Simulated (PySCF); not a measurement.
Isomers of C5H12Se, from PBE0-D3(BJ)/def2-SVP geometry optimisation, gas phase in PySCF. One conformer each, no zero-point energy, no frequencies.

Task: Which isomer lies lowest at this level?
A. `[CH3:1][CH2:2][CH2:3][Se:4][CH2:5][CH3:6]` with C1–C2–C3–Se4 -65°, C2–C3–Se4–C5 -179°, C3–Se4–C5–C6 179°: A = 6875, B = 1081, C = 1013 MHz, dipole 1.47 D
B. `[CH3:1][CH2:2][CH:3]([SeH:4])[CH2:5][CH3:6]` with C1–C2–C3–Se4 62°, C2–C3–Se4–H 64°, C2–C3–C5–C6 171°: A = 2163, B = 1859, C = 1077 MHz, dipole 1.51 D
C. `[CH3:1][Se:2][CH2:3][CH:4]([CH3:5])[CH3:6]` with C1–Se2–C3–C4 -176°, Se2–C3–C4–C5 173°: A = 5048, B = 1123, C = 986.5 MHz, dipole 1.41 D

Result: B. That is `CCC([SeH])CC`, 3.5 kcal/mol below the next.

```json
{"SMILES": "CCC([SeH])CC", "mapped SMILES": "[CH3:1][CH2:2][CH:3]([SeH:4])[CH2:5][CH3:6]", "E (Eh)": "-2598.36623", "relative (kcal/mol)": "0.0", "relative (kJ/mol)": "0.0", "dipole (D)": "1.51"}
{"SMILES": "C[Se]CC(C)C", "mapped SMILES": "[CH3:1][Se:2][CH2:3][CH:4]([CH3:5])[CH3:6]", "E (Eh)": "-2598.36064", "relative (kcal/mol)": "3.5", "relative (kJ/mol)": "14.7", "dipole (D)": "1.41"}
{"SMILES": "CCC[Se]CC", "mapped SMILES": "[CH3:1][CH2:2][CH2:3][Se:4][CH2:5][CH3:6]", "E (Eh)": "-2598.35917", "relative (kcal/mol)": "4.4", "relative (kJ/mol)": "18.5", "dipole (D)": "1.47"}
```

Cost: 3 timed runs behind this (PBE0-D3(BJ)/def2-SVP geometry optimisation; inputs of 18 atoms) needed 30 s to 3.4 min of wall time each, on one thread of AMD EPYC or AMD EPYC 9R45 (where recorded). Some hosts were shared with other jobs.
